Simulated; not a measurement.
Intended: F₃Y, charge -1, doublet, geometry from GFN2-xTB (such geometries of metal compounds can be far from the true shape) (the multiplicity is a formal guess) (core potentials on Y) (a gas-phase anion, which may not be bound at this level), HF/def2-SV(P).

The input:
Input:
```yaml
crystal:
  atoms:
    - {symbol: Y, position_ang: [-0.00000000, 0.00000000, 0.00000000]}
    - {symbol: F, position_ang: [-1.62428947, -0.99994694, 0.07133279]}
    - {symbol: F, position_ang: [0.01095985, 1.74950132, -0.76316679]}
    - {symbol: F, position_ang: [1.61332963, -0.74955438, 0.69183400]}
basis:
  gaussian:
    orbitals: def2-SV_P_.json
hamiltonian:
  xc: hf
total_charge: -1
magnetization: {spin_polarized: true, initial_magnetization: 1}
```
The basis file holds def2-SV(P) in the JSON format of the Basis Set Exchange.

What the program printed (banner, timings and long lists left out):

```
Error: YAML parse error: error: line 2 column 3: crystal: missing field `lattice` (a structure is typed as `lattice` and `atoms`, a molecule's as `atoms` in Å alone, or read from a run's directory, `checkpoint`)
 --> <input>:2:3
  |
1 | crystal:
2 |   atoms:
  |   ^ crystal: missing field `lattice` (a structure is typed as `lattice` and `atoms`, a molecule's as `atoms` in Å alone, or read from a run's directory, `checkpoint`)
3 |     - {symbol: Y, position_ang: [-0.00000000, 0.00000000, 0.0000000…
4 |     - {symbol: F, position_ang: [-1.62428947, -0.99994694, 0.071332…
  |
```

**Question.** Find the mistake and give the fix.

**Answer.** periodic was left out. The program stops before any SCF cycle: `Error: YAML parse error: error: line 2 column 3: crystal: missing field 'lattice' (a structure is typed as 'lattice' and 'atoms', a molecule's as 'atoms' in Å alone, or read from a run's directory, 'checkpoint')`. Mend: periodic: [false, false, false].
```diff
 crystal:
+  periodic: [false, false, false]
   atoms:
```
The mended run converges to -336.18500 Eh.
